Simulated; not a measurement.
Es18+, configuration [Hg] 5f1 (the NIST ground configuration). All-electron calculation, scalar-relativistic Kohn-Sham, LDA (Slater exchange, Perdew-Wang correlation), spin-polarised, spherical densities, point nucleus; open shells are filled with parallel spins first (spin-orbit coupling, left out, can overturn this in heavy ions). Program: a radial shooting solver on a logarithmic mesh with Libxc functionals.

Unscreened Slater integrals over Kohn-Sham orbitals (cm^-1). They are taken over the spin-up orbitals.

integral,value
"F0(5f,5f)",239420
"F2(5f,5f)",125070
"F4(5f,5f)",84723
"F6(5f,5f)",63509
"F0(5f,6s)",204510
"G3(5f,6s)",51747
"F0(5f,5d)",255620
"F2(5f,5d)",132040
"F4(5f,5d)",89183
"G1(5f,5d)",163610
"G3(5f,5d)",103860
"G5(5f,5d)",75338
"F0(5f,5p)",266390
"F2(5f,5p)",132660
"G2(5f,5p)",119610
"G4(5f,5p)",82676
"F0(6s,6s)",185780
"F0(6s,5d)",212990
"G2(6s,5d)",37656
"F0(6s,5p)",218320
"G1(6s,5p)",23226
"F0(5d,5d)",276640
"F2(5d,5d)",147160
"F4(5d,5d)",101300
"F0(5d,5p)",291030
"F2(5d,5p)",153620
"G1(5d,5p)",192980
"G3(5d,5p)",122590
"F0(5p,5p)",308840
"F2(5p,5p)",166460

Derived for the open shells (J is the average intra-shell exchange parameter used in DFT+U). 5f: F4/F2 = 0.677, F6/F2 = 0.508, J = (286 F2 + 195 F4 + 250 F6)/6435 = 10590 cm^-1.

Timing: the calculation behind this took 0.33 s of wall time on one thread (processor not recorded).
